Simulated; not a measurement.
Results of a calculation; reference values are marked as such.
Coulomb parameter of the 6d shell of the dubnium ion Db2+ in the model configuration [Rn] 5f14 6d2 7s1, as a second difference U = [E(n + 0.5) + E(n - 0.5) - 2 E(n)] / (0.5)^2 with all orbitals relaxed. "Bare": the charge of the atom changes with n. "Screened": the 7s shell takes up the change at fixed total charge, which measures U(6d,6d) + U(7s,7s) - 2 U(6d,7s). Level of theory: scalar-relativistic Kohn-Sham, PBEsol, spin-unpolarised, spherical densities, finite nucleus; Fermi nuclear charge, rms radius 5.96 fm (estimated from 0.836 A^(1/3) + 0.57 fm) (a radial shooting solver on a logarithmic mesh with Libxc functionals).

case                   configuration  E - E(n) (eV)
start              [Rn] 5f14 6d2 7s1          0.000
bare +0.5        [Rn] 5f14 6d2.5 7s1         -8.191
bare -0.5        [Rn] 5f14 6d1.5 7s1         10.569
screened +0.5  [Rn] 5f14 6d2.5 7s0.5          1.027
screened -0.5  [Rn] 5f14 6d1.5 7s1.5         -0.945

U(bare) = 9.513 eV, U(screened by 7s) = 0.329 eV, against the Slater integral F0(6d,6d) = 11.415 eV with frozen orbitals.

Time and hardware: 5 timed runs behind this needed 0.18 to 0.19 s of wall time each (median 0.18 s), on one thread (processor not recorded).
